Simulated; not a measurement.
Q: Po LXXVIII, configuration [He] 2s2 2p3 (the NIST ground configuration). Method: scalar-relativistic Kohn-Sham, exchange-only LDA, spin-polarised, spherical densities, point nucleus; open shells are filled with parallel spins first (spin-orbit coupling, left out, can overturn this in heavy ions); computed with a radial shooting solver on a logarithmic mesh with Libxc functionals. Some entries of the table are withheld. Estimate them.

orbital  occ.  eigenvalue (eV)  r(max) (bohr)  <1/r> (bohr^-1)
1s up       1        -102111.3            (1)              (2)
1s down     1        -102039.5            (3)              (4)
2s up       1        -24799.03        0.05435            25.52
2s down     1        -24686.18        0.05441            25.45
2p up       3        -22446.42        0.04512              (5)
2p down     0        -22317.22        0.04520              (6)

A: 
(1) 1s up r(max) (bohr): 0.009471
(2) 1s up <1/r> (bohr^-1): 105.4
(3) 1s down r(max) (bohr): 0.009466
(4) 1s down <1/r> (bohr^-1): 105.5
(5) 2p up <1/r> (bohr^-1): 22.19
(6) 2p down <1/r> (bohr^-1): 22.15

Time and hardware: the run behind this took 0.07 s (wall time) on one thread (processor not recorded).
